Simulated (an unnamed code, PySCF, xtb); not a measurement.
Pulling on the Cd1–H2 bond in CdH2O (SMILES [OH][CdH]) (multiplicity 1 held, fragments rigid). Energies count from the point at 1.644 Å.
Geometry at that point (charge 0, multiplicity 1):
```xyz
4

Cd    -0.267    -0.099    -0.031
H     -1.788    -0.699    -0.207
O      1.612     0.501     0.177
H      1.727     1.453     0.255
```

```json
[
 {"level": "GFN2-xTB", "energy at R = 5.261 Å (kJ/mol)": "355.4", "cost": "-"},
 {"level": "R-HF/3-21G", "energy at R = 5.261 Å (kJ/mol)": "568.3", "cost": "-"},
 {"level": "U-HF/LANL2DZ", "energy at R = 5.261 Å (kJ/mol)": "212.5", "cost": "-"},
 {"level": "R-HF/def2-TZVPP", "energy at R = 5.261 Å (kJ/mol)": "582.5", "cost": "-"},
 {"level": "U-HF/def2-TZVPP", "energy at R = 5.261 Å (kJ/mol)": "218.4", "cost": "-"},
 {"level": "R-PBE/def2-TZVPP", "energy at R = 5.261 Å (kJ/mol)": "412.3", "cost": "×1"},
 {"level": "U-PBE/def2-TZVPP", "energy at R = 5.261 Å (kJ/mol)": "306.2", "cost": "-"},
 {"level": "R-r2SCAN/def2-TZVPP", "energy at R = 5.261 Å (kJ/mol)": "450.0", "cost": "×2"},
 {"level": "U-r2SCAN/def2-TZVPP", "energy at R = 5.261 Å (kJ/mol)": "310.7", "cost": "-"},
 {"level": "R-B3LYP/LANL2DZ", "energy at R = 5.261 Å (kJ/mol)": "422.3", "cost": "-"},
 {"level": "R-B3LYP/def2-TZVPP", "energy at R = 5.261 Å (kJ/mol)": "451.7", "cost": "×0.8"},
 {"level": "U-B3LYP/def2-TZVPP", "energy at R = 5.261 Å (kJ/mol)": "311.1", "cost": "-"},
 {"level": "R-wB97X-V/def2-TZVPP", "energy at R = 5.261 Å (kJ/mol)": "579.7", "cost": "×2"},
 {"level": "U-wB97X-V/def2-TZVPP", "energy at R = 5.261 Å (kJ/mol)": "324.7", "cost": "-"},
 {"level": "R-MP2/def2-TZVPP", "energy at R = 5.261 Å (kJ/mol)": "464.6", "cost": "-"},
 {"level": "U-MP2/def2-TZVPP", "energy at R = 5.261 Å (kJ/mol)": "300.9", "cost": "-"},
 {"level": "R-SCS-MP2/def2-TZVPP", "energy at R = 5.261 Å (kJ/mol)": "427.9", "cost": "-"},
 {"level": "U-SCS-MP2/def2-TZVPP", "energy at R = 5.261 Å (kJ/mol)": "309.8", "cost": "-"},
 {"level": "R-CCSD/def2-TZVPP", "energy at R = 5.261 Å (kJ/mol)": "364.1", "cost": "-"},
 {"level": "U-CCSD/def2-TZVPP", "energy at R = 5.261 Å (kJ/mol)": "306.9", "cost": "-"},
 {"level": "R-CCSD(T)/def2-TZVPP", "energy at R = 5.261 Å (kJ/mol)": "247.8", "cost": "×8"},
 {"level": "U-CCSD(T)/def2-TZVPP", "energy at R = 5.261 Å (kJ/mol)": "309.9", "cost": "-"},
 {"level": "CASSCF(2,2)/def2-TZVPP", "energy at R = 5.261 Å (kJ/mol)": "263.1", "cost": "-"},
 {"level": "SC-NEVPT2 on CASSCF(2,2)/def2-TZVPP", "energy at R = 5.261 Å (kJ/mol)": "298.0", "cost": "-"},
 {"level": "FIC-NEVPT4(SD) on CASSCF(2,2)/def2-TZVPP", "energy at R = 5.261 Å (kJ/mol)": "308.6", "cost": "-"},
 {"level": "FIC-MRCISD on CASSCF(2,2)/def2-TZVPP", "energy at R = 5.261 Å (kJ/mol)": "301.6", "cost": "-"},
 {"level": "FIC-MRCISD+Q on CASSCF(2,2)/def2-TZVPP", "energy at R = 5.261 Å (kJ/mol)": "311.3", "cost": "-"}
]
```

The rows run from 212.5 (U-HF/LANL2DZ) to 582.5 kJ/mol (R-HF/def2-TZVPP). In def2-TZVPP the value moves R-HF 582.5, R-MP2 464.6, R-CCSD 364.1, R-CCSD(T) 247.8, a shift of -334.7 from R-HF to R-CCSD(T). At this stretch coupled cluster on a closed-shell reference breaks down: R-CCSD ends too high and R-CCSD(T) falls too low (U-CCSD(T) gives 309.9, FIC-MRCISD+Q 311.3), which is a failure of the method and not the bond's true energy. The 4 U-functionals in def2-TZVPP without D3 or D4 span 18.6, from U-PBE to U-wB97X-V.

R- and RO- levels are restricted; in cc, def2 and unpolarised 6-31G sets they are followed outwards from rest. Unrestricted levels (U-) break spin symmetry where that is lower. Active spaces are followed from a long bond inwards. Levels need not reach the same state.

Cores are frozen in the correlated methods. Rows in 3-21G, LANL2DZ carry no dispersion term and start afresh at each structure; the Pople sets are all-electron and without relativity. LANL2DZ brings its own core potentials from Na on.

Doubts at one or more of the structures used: a restricted determinant that unrestricted orbitals would lower (R-HF/3-21G, R-HF/def2-TZVPP, R-PBE/def2-TZVPP, R-r2SCAN/def2-TZVPP, R-B3LYP/def2-TZVPP, R-wB97X-V/def2-TZVPP, R-MP2/def2-TZVPP, R-SCS-MP2/def2-TZVPP, R-CCSD/def2-TZVPP, R-CCSD(T)/def2-TZVPP); a spin-contaminated determinant (U-HF/LANL2DZ, U-HF/def2-TZVPP, U-PBE/def2-TZVPP, U-r2SCAN/def2-TZVPP, U-B3LYP/def2-TZVPP, U-wB97X-V/def2-TZVPP, U-MP2/def2-TZVPP, U-SCS-MP2/def2-TZVPP, U-CCSD/def2-TZVPP, U-CCSD(T)/def2-TZVPP); other coupled-cluster roots lie near (R-CCSD/def2-TZVPP, R-CCSD(T)/def2-TZVPP); T1 above 0.05 (R-CCSD/def2-TZVPP, R-CCSD(T)/def2-TZVPP).

Codes used: unnamed code (Gaussian basis) for Hartree–Fock, density functionals and correlated methods; PySCF for 3-21G rows, LANL2DZ rows; xtb for the GFN methods. Each number belongs to the level named beside it. In def2 rows elements past Kr take small-core potentials, without spin–orbit coupling. The GFN methods have no spin term and hold the electronic entropy of 300 K.

Costs are rough ratios of core time to R-PBE/def2-TZVPP (about 2.6 s over the structures, on one shared machine); a dash marks a level with no comparable run of its own.

The unnamed code is a first-principles code.
